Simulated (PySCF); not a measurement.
C$_{4}$H$_{10}$S, charge +1, doublet, geometry from GFN2-xTB (a state made from the parent by changing its charge; the spin is typed, not shown lowest); B3LYP/6-31G, IEF-PCM(acetonitrile) (PySCF).

PySCF was given this input:
```python
from pyscf import gto, scf, dft, solvent

mol = gto.M(
    atom='''
C     2.589483   -0.144146   -0.245770
C     1.216927    0.470390   -0.393278
S     0.005047   -0.255395    0.723483
C    -1.529432    0.533303    0.189243
C    -2.291265   -0.399605   -0.749945
H     2.981535   -0.009846    0.760212
H     3.276023    0.334424   -0.940267
H     2.574349   -1.210061   -0.462424
H     1.244203    1.545807   -0.185752
H     0.832328    0.347584   -1.411434
H    -1.307998    1.487774   -0.285081
H    -2.116359    0.695019    1.094990
H    -2.487411   -1.361995   -0.283695
H    -1.743140   -0.561051   -1.675015
H    -3.248569    0.059004   -0.988757
''',
    basis='6-31g',
    charge=1,
    spin=1,
    verbose=4,
)

mf = dft.UKS(mol)
mf.xc = 'b3lyp'
mf = mf.PCM()
mf.with_solvent.method = 'IEF-PCM'
mf.with_solvent.eps = 35.688
mf.with_solvent.lebedev_order = 11
mf.kernel()
mf.analyze()
```

Question: Write the output that PySCF gives for this input, abridged.

Answer: 
```
PySCF version 2.14.0

[INPUT] verbose = 4
[INPUT] num. atoms = 15
[INPUT] num. electrons = 49
[INPUT] charge = 1
[INPUT] spin (= nelec alpha-beta = 2S) = 1
[INPUT] symmetry False subgroup None
[INPUT] Mole.unit = angstrom
[INPUT] Symbol           X                Y                Z      unit          X                Y                Z       unit  Magmom
[...]
nuclear repulsion = 236.133182149158
number of shells = 47
number of NR pGTOs = 174
number of NR cGTOs = 69
basis = 6-31g
ecp = {}

******** <class 'pyscf.solvent._attach_solvent.PCMUKS'> ********
method = PCMUKS
initial guess = minao
damping factor = 0
level_shift factor = 0
DIIS = <class 'pyscf.scf.diis.CDIIS'>
diis_start_cycle = 1
diis_space = 8
diis_damp = 0
SCF conv_tol = 1e-09
SCF conv_tol_grad = None
SCF max_cycles = 50
direct_scf = True
direct_scf_tol = 1e-13
number electrons alpha = 25  beta = 24
XC library pyscf.dft.libxc version 7.1.2
    S. Lehtola, C. Steigemann, M. J. T. Oliveira, and M. A. L. Marques,  SoftwareX 7, 1–5 (2018)
XC functionals = b3lyp
    P. J. Stephens, F. J. Devlin, C. F. Chabalowski, and M. J. Frisch,  J. Phys. Chem. 98, 11623 (1994)
radial grids:
    Treutler-Ahlrichs [JCP 102, 346 (1995); DOI:10.1063/1.469408] (M4) radial grids

becke partition: Becke, JCP 88, 2547 (1988); DOI:10.1063/1.454033
pruning grids: <function nwchem_prune>
grids dens level: 3
symmetrized grids: False
atomic radii adjust function: <function treutler_atomic_radii_adjust>
small_rho_cutoff = 0
******** <class 'pyscf.solvent.pcm.PCM'> (In testing) ********

WARN: PCM is an experimental feature. It is still in testing.
Features and APIs may be changed in the future.

lebedev_order = 11 (50 grids per sphere)
eps = 35.688
frozen = False
Set gradient conv threshold to 3.16228e-05
tot grids = 173432
PCM E_diel = -0.000568886001023837
Solvent Energy = -0.000568886001023837
init E= -556.834241425814

PCM E_diel = -0.0935256549386279
Solvent Energy = -0.0935256549386279
cycle= 1 E= -556.30941551152  delta_E= 0.525  |g|= 0.27  |ddm|= 2.39
PCM E_diel = -0.0896878745876948
Solvent Energy = -0.0896878745876948
cycle= 2 E= -556.292029248547  delta_E= 0.0174  |g|= 0.316  |ddm|= 0.685
PCM E_diel = -0.0894393560041484
Solvent Energy = -0.0894393560041484
cycle= 3 E= -556.352523372077  delta_E= -0.0605  |g|= 0.0302  |ddm|= 0.379
PCM E_diel = -0.0898449805133355
Solvent Energy = -0.0898449805133355
cycle= 4 E= -556.352951829799  delta_E= -0.000428  |g|= 0.0157  |ddm|= 0.0468
PCM E_diel = -0.089765985256227
Solvent Energy = -0.089765985256227
cycle= 5 E= -556.353095906444  delta_E= -0.000144  |g|= 0.00218  |ddm|= 0.016
PCM E_diel = -0.0897417581538518
Solvent Energy = -0.0897417581538518
cycle= 6 E= -556.353101230767  delta_E= -5.32e-06  |g|= 0.00113  |ddm|= 0.00592
PCM E_diel = -0.0897532570746403
Solvent Energy = -0.0897532570746403
cycle= 7 E= -556.353102357322  delta_E= -1.13e-06  |g|= 0.000374  |ddm|= 0.00207
PCM E_diel = -0.0897558364036527
Solvent Energy = -0.0897558364036527
cycle= 8 E= -556.353102473537  delta_E= -1.16e-07  |g|= 0.000198  |ddm|= 0.0008
PCM E_diel = -0.0897555730050317
Solvent Energy = -0.0897555730050317
cycle= 9 E= -556.353102502605  delta_E= -2.91e-08  |g|= 3.89e-05  |ddm|= 0.000359
PCM E_diel = -0.0897553490166787
Solvent Energy = -0.0897553490166787
cycle= 10 E= -556.353102504426  delta_E= -1.82e-09  |g|= 1.88e-05  |ddm|= 0.000108
PCM E_diel = -0.0897554289625447
Solvent Energy = -0.0897554289625447
cycle= 11 E= -556.353102504644  delta_E= -2.18e-10  |g|= 7.56e-06  |ddm|= 2.58e-05
PCM E_diel = -0.089755416768104
Solvent Energy = -0.089755416768104
Extra cycle  E= -556.353102504671  delta_E= -2.75e-11  |g|= 7.79e-06  |ddm|= 1.74e-05
converged SCF energy = -556.353102504671  <S^2> = 0.75201588  2S+1 = 2.0020149
**** SCF Summaries ****
Total Energy =                        -556.353102504671483
Nuclear Repulsion Energy =             236.133182149157847
One-electron Energy =                -1218.433410198816546
[...]
spin_pop of  0 C 3pz       0.00000
spin_pop of  1 C 1s       -0.00000
spin_pop of  1 C 2s       -0.00403
spin_pop of  1 C 3s        0.00006
spin_pop of  1 C 2px      -0.00818
spin_pop of  1 C 2py       0.00245
spin_pop of  1 C 2pz      -0.00079
spin_pop of  1 C 3px       0.00014
spin_pop of  1 C 3py       0.00029
spin_pop of  1 C 3pz       0.00030
spin_pop of  2 S 1s        0.00000
spin_pop of  2 S 2s        0.00000
spin_pop of  2 S 3s        0.01300
spin_pop of  2 S 4s       -0.00027
spin_pop of  2 S 2px       0.00000
spin_pop of  2 S 2py       0.00005
spin_pop of  2 S 2pz       0.00005
spin_pop of  2 S 3px       0.04936
spin_pop of  2 S 3py       0.43972
spin_pop of  2 S 3pz       0.38421
spin_pop of  2 S 4px       0.00028
spin_pop of  2 S 4py       0.00171
spin_pop of  2 S 4pz       0.00153
spin_pop of  3 C 1s       -0.00000
spin_pop of  3 C 2s       -0.00339
spin_pop of  3 C 3s        0.00006
spin_pop of  3 C 2px      -0.01616
spin_pop of  3 C 2py       0.00097
spin_pop of  3 C 2pz       0.00494
spin_pop of  3 C 3px       0.00023
spin_pop of  3 C 3py       0.00020
spin_pop of  3 C 3pz       0.00020
spin_pop of  4 C 1s       -0.00000
spin_pop of  4 C 2s        0.00589
spin_pop of  4 C 3s        0.00005
spin_pop of  4 C 2px       0.01450
spin_pop of  4 C 2py       0.00495
spin_pop of  4 C 2pz       0.01897
spin_pop of  4 C 3px       0.00018
spin_pop of  4 C 3py       0.00003
spin_pop of  4 C 3pz       0.00010
spin_pop of  5 H 1s        0.00144
spin_pop of  5 H 2s        0.00000
spin_pop of  6 H 1s       -0.00110
spin_pop of  6 H 2s       -0.00001
spin_pop of  7 H 1s        0.00143
spin_pop of  7 H 2s        0.00000
spin_pop of  8 H 1s        0.03442
spin_pop of  8 H 2s        0.00034
spin_pop of  9 H 1s        0.03101
spin_pop of  9 H 2s        0.00029
spin_pop of  10 H 1s        0.00374
spin_pop of  10 H 2s        0.00002
spin_pop of  11 H 1s        0.01238
spin_pop of  11 H 2s        0.00016
spin_pop of  12 H 1s       -0.00185
spin_pop of  12 H 2s        0.00005
spin_pop of  13 H 1s       -0.00139
spin_pop of  13 H 2s        0.00002
spin_pop of  14 H 1s        0.00783
spin_pop of  14 H 2s        0.00002
 ** Mulliken Spin Density (per atom)  **
spin density of  0 C =     -0.00039
spin density of  1 C =     -0.00976
spin density of  2 S =      0.88964
spin density of  3 C =     -0.01296
spin density of  4 C =      0.04466
spin density of  5 H =      0.00144
spin density of  6 H =     -0.00111
spin density of  7 H =      0.00143
spin density of  8 H =      0.03476
spin density of  9 H =      0.03130
spin density of  10 H =      0.00376
spin density of  11 H =      0.01254
spin density of  12 H =     -0.00180
spin density of  13 H =     -0.00137
spin density of  14 H =      0.00785
 ** Mulliken pop alpha/beta on meta-lowdin orthogonal AOs **
 ** Mulliken pop       alpha | beta **
In total            25.00000 | 24.00000
 ** Mulliken atomic charges   ( Nelec_alpha | Nelec_beta ) **
charge of  0C =     -0.31980  (     3.15971      3.16009 )
charge of  1C =     -0.23577  (     3.11300      3.12276 )
charge of  2S =      0.60876  (     8.14044      7.25080 )
charge of  3C =     -0.23981  (     3.11343      3.12639 )
charge of  4C =     -0.31133  (     3.17800      3.13334 )
charge of  5H =      0.12946  (     0.43599      0.43455 )
charge of  6H =      0.14242  (     0.42824      0.42934 )
charge of  7H =      0.12913  (     0.43615      0.43472 )
charge of  8H =      0.17647  (     0.42915      0.39439 )
charge of  9H =      0.17349  (     0.42890      0.39761 )
charge of  10H =      0.16203  (     0.42086      0.41710 )
charge of  11H =      0.17268  (     0.41993      0.40739 )
charge of  12H =      0.13275  (     0.43273      0.43452 )
charge of  13H =      0.13040  (     0.43411      0.43549 )
charge of  14H =      0.14910  (     0.42937      0.42152 )

WARN: System has nonzero charge 1; the dipole moment is origin-dependent.
Location of origin: [0. 0. 0.]

Dipole moment(X, Y, Z, Debye): -0.71036,  1.56666, -0.27850
```
